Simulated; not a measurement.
Species: CH7BO, charge 0, singlet. CH7BO (SMILES B.CO).
B3LYP-D3(BJ)/def2-TZVP minimum from the program:
```xyz
10

B     -1.2872    -0.2885    -0.5938
H     -1.7011    -0.7670     0.4355
H     -1.5822     0.8629    -0.7708
H     -1.3699    -1.0029    -1.5579
C      0.7957     0.5117     0.8107
O      0.3677    -0.2128    -0.3630
H      0.3542     0.0717     1.7046
H      0.4315     1.5259     0.6812
H      1.8834     0.5008     0.8569
H      0.7048    -1.1169    -0.3403
```

Total energies in hartree. UHF or UKS for unpaired electrons; spin-orbit terms are left out. Correlated methods leave the cores frozen. No relativity. Where a partner has so few electrons that a lower coupled-cluster level is exact, that level stands in.

| species | HF/cc-pVTZ | CCSD(T)/cc-pVTZ | HF/cc-pVQZ | CCSD(T)/cc-pVQZ | CCSD(T)/cc-pVDZ | CCSDT(Q)/cc-pVDZ |
|---|---|---|---|---|---|---|
| 1: CH7BO (SMILES B.CO) | -141.50538 | -142.12239 | -141.51576 | -142.16633 | -141.96334 | -141.96496 |
| 2: B (doublet) | -24.53207 | -24.59810 | -24.53297 | -24.60084 | -24.58941 | -24.58977 |
| 3: H (doublet) | -0.49981 | -0.49981 | -0.49995 | -0.49995 | -0.49928 | -0.49928 |
| 4: C (triplet) | -37.69157 | -37.78076 | -37.69331 | -37.78654 | -37.76038 | -37.76071 |
| 5: O (triplet) | -74.81176 | -74.97396 | -74.81729 | -74.99357 | -74.90995 | -74.91013 |

Question: Work out the atomisation energy (electronic, to ground-state atoms) in kcal/mol: take Hartree-Fock from cc-pVQZ, extrapolate the CCSD(T) correlation energy as X^-3 (X = 3, 4), and add CCSDT(Q) - CCSD(T) in cc-pVDZ. 1 hartree = 627.51 kcal/mol.

Answer: 
Species 1: correlation (64·(-0.65057) - 27·(-0.61701))/37 = -0.67506; step -0.00162; E1 = -141.51576 + (-0.67506) + (-0.00162) = -142.19244
Species 2: correlation (64·(-0.06787) - 27·(-0.06603))/37 = -0.06921; step -0.00036; E2 = -24.53297 + (-0.06921) + (-0.00036) = -24.60254
Species 3: correlation (64·(0.00000) - 27·(0.00000))/37 = 0.00000; step +0.00000; E3 = -0.49995 + (0.00000) + (+0.00000) = -0.49995
Species 4: correlation (64·(-0.09323) - 27·(-0.08919))/37 = -0.09618; step -0.00033; E4 = -37.69331 + (-0.09618) + (-0.00033) = -37.78982
Species 5: correlation (64·(-0.17628) - 27·(-0.16220))/37 = -0.18655; step -0.00018; E5 = -74.81729 + (-0.18655) + (-0.00018) = -75.00402
-1·E1 +1·E2 +7·E3 +1·E4 +1·E5 = 1.29641 hartree = 813.5 kcal/mol.
